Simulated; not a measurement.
Reactions of `B[SiH2]C#N`.

Isolated molecules relaxed with PBE0-D4/def2-TZVP; ΔE leaves out vibrations. CCSD(T)/CBS adds triple-zeta CCSD(T) − MP2 to the extrapolated MP2 energy (def2 sets, frozen cores). This one scheme is used for every species. DFT in def2-TZVPP. For Ga, Ge outer-core shells are correlated without core-valence functions, which leaves a few kJ/mol of doubt a bond. Scalar relativity is left out up to krypton. Each species was taken in one conformer, which may not be the lowest.

```csv
reaction,B2PLYP (kJ/mol),CCSD(T)/CBS(def2) (kJ/mol)
`B[SiH2]C#N` + H₂ → `N#C[SiH3]` + BH₃,-39,-33
`B[SiH2]C#N` + `[CH3][GeH3]` → `B[SiH2][CH2][GeH3]` + `C#N`,50,41
`B[SiH2]C#N` + `CBN` → `CB(N)[SiH2]C#N` + BH₃,-4,-7
`B[SiH2]C#N` + PH₃ → `N#C[SiH2]P` + BH₃,-32,-34
`B[SiH2]C#N` + `C#CCC[SiH3]` → `C#C[SiH2]C#N` + `BCC[SiH3]`,-71,-72
`B[SiH2]C#N` + `C[SiH2][GaH2]` → `[BH2][GaH][SiH2]C` + `N#C[SiH3]`,-11,-14
`B[SiH2]C#N` + CH₄ → `C[SiH2]C#N` + BH₃,-14,-14
`B[SiH2]C#N` + NH₃ → `B[SiH2]N` + `C#N`,3,3
`B[SiH2]C#N` + `NCCN` → `BNCCN` + `N#C[SiH3]`,-188,-182
`B[SiH2]C#N` + `C=C=C=C` → `BC=C=C=C` + `N#C[SiH3]`,-62,-55
```

Largest T1 diagnostic: 0.014, for `C=C=C=C`.

Wall times of runs on species here (2 to 14 atoms): PBE0-D4/def2-TZVPP single point (24 runs), 0.05 to 6 s each; PBE0-D4/def2-TZVP vibrational analysis (19 runs), 0.15 s to 3 min each. They ran on 2 to 4 threads of various AMD EPYC, Arm Neoverse and Intel Xeon processors (where recorded). Some hosts were shared, so the times are rough. The program was a development build.
